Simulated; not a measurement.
Values are calculated unless marked as measured or tabulated.
Neutral radon, configuration [Rn]. Code: a radial shooting solver on a logarithmic mesh with Libxc functionals. Model: scalar-relativistic Kohn-Sham, LDA (Slater exchange, Perdew-Wang correlation), spin-polarised, spherical densities, finite nucleus; Fermi nuclear charge, rms radius 5.6915 fm.

Normalised radial functions P(r) = r R(r), r in bohr:

| r | 6s |
|---|---|
| 0.00107 | 0.0478 |
| 0.00145 | 0.0582 |
| 0.001965 | 0.0698 |
| 0.002663 | 0.0818 |
| 0.003581 | 0.0927 |
| 0.004853 | 0.1007 |
| 0.006577 | 0.1017 |
| 0.008913 | 0.0906 |
| 0.01208 | 0.0617 |
| 0.01637 | 0.0114 |
| 0.02219 | -0.0567 |
| 0.03007 | -0.1247 |
| 0.04075 | -0.1558 |
| 0.05523 | -0.1062 |
| 0.07426 | 0.0303 |
| 0.1006 | 0.1858 |
| 0.1364 | 0.1977 |
| 0.1848 | -0.0226 |
| 0.2505 | -0.2823 |
| 0.3395 | -0.2156 |
| 0.4601 | 0.2029 |
| 0.6236 | 0.4633 |
| 0.8452 | 0.1384 |
| 1.145 | -0.5052 |
| 1.552 | -0.8623 |
| 2.087 | -0.7400 |
| 2.829 | -0.3970 |
| 3.834 | -0.1349 |
| 5.195 | -0.0269 |
| 7.041 | -0.0027 |

6s: eigenvalue -22.139 eV, 5 radial nodes at r = 0.0173, 0.0702, 0.181, 0.403, 0.905 bohr, <r> = 1.86 bohr, 90 % of the charge inside 2.69 bohr.

The run behind this took 3.7 s of wall time on one thread (processor not recorded).
